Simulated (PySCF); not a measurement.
Isomers of C7H8FN, one GFN2-xTB conformer each. Single-point energies are computed at PBE0/pcSseg-1 (PySCF, gas phase, no added dispersion term), electronic only.

Question: Rank them by PBE0/pcSseg-1 energy, lowest first (kcal/mol).
A. `[NH2:1][CH2:2][c:3]1[cH:4][cH:5][c:6]([F:7])[cH:8][cH:9]1` with H–N1–C2–C3 59° and -59°, N1–C2–C3–C4 88°
B. 2-fluoro-4-methylaniline (`Cc1ccc(N)c(F)c1`)
C. `[CH:1]#[C:2][C:3]1=[C:4]([F:5])[N:6]([CH3:7])[CH2:8][CH2:9]1` with C3–C4–N6–C7 154°, C4–N6–C8–C9 -17°, N6–C8–C9–C3 15°, C2–C3–C9–C8 174°
D. `Cc1cc(N)cc(F)c1`
E. `[NH2:1][CH2:2][c:3]1[cH:4][cH:5][cH:6][cH:7][c:8]1[F:9]` with H–N1–C2–C3 -60° and 61°, N1–C2–C3–C4 -3°
F. `[NH2:1][CH2:2][c:3]1[cH:4][cH:5][cH:6][c:7]([F:8])[cH:9]1` with H–N1–C2–C3 -59° and 59°, N1–C2–C3–C4 -88°

Answer: D (0.0), B (1.7), E (8.7), F (9.3), A (9.8), C (66.3).

As drawn, the lowest has an aromatic ring and an N–H bond, which the highest lacks; the highest has a C≡C bond and a C=C bond outside aromatic rings, which the lowest lacks. Neighbours under 2.5 kcal/mol apart (Cc1cc(N)cc(F)c1 and Cc1ccc(N)c(F)c1; NCc1ccccc1F and NCc1cccc(F)c1; NCc1cccc(F)c1 and NCc1ccc(F)cc1) can change places with a better method, another conformer or zero-point energy. GFN2-xTB itself gives, in the same order: 0.0, 1.6, 13.7, 12.8, 12.9, 45.1. Both levels put the same isomer lowest; measured from each level's own lowest isomer, the values differ by up to 21.2 kcal/mol (C#CC1=C(F)N(C)CC1: 45.1 against 66.3).

Question: Which frontier levels, dipoles and rotational constants go with these structures?

Answer: 
| SMILES | HOMO (eV, PBE0/pcSseg-1) | LUMO (eV) | dipole (D) | A, B, C (MHz) |
| --- | --- | --- | --- | --- |
| Cc1cc(N)cc(F)c1 | -6.03 | 0.03 | 2.95 | 1814, 1765, 900.1 |
| Cc1ccc(N)c(F)c1 | -5.82 | -0.05 | 1.60 | 3051, 1318, 926.3 |
| NCc1ccccc1F | -7.14 | -0.38 | 2.15 | 2480, 1477, 935.9 |
| NCc1cccc(F)c1 | -6.82 | -0.56 | 1.41 | 2980, 1147, 885.8 |
| NCc1ccc(F)cc1 | -6.70 | -0.60 | 0.46 | 4492, 942.0, 834.6 |
| C#CC1=C(F)N(C)CC1 | -5.48 | 0.08 | 3.14 | 3059, 1274, 921.6 |

Question: As an exercise, what shares would exp(−E/RT) give at 2000 K from these electronic energies alone (no entropy, no degeneracies)?

Answer: RT = 3.974 kcal/mol: Cc1cc(N)cc(F)c1 51.2 %, Cc1ccc(N)c(F)c1 33.6 %, NCc1ccccc1F 5.8 %, NCc1cccc(F)c1 4.9 %, NCc1ccc(F)cc1 4.4 %, C#CC1=C(F)N(C)CC1 under 0.1 %.

Cost: 6 timed runs behind this (PBE0/pcSseg-1 NMR shielding; inputs of 17 atoms) took 28 to 50 s of wall time each (median 32 s), on one thread of Arm Neoverse V2 or Intel Xeon at 2.7 GHz (where recorded). Some hosts were shared, so the times are rough.
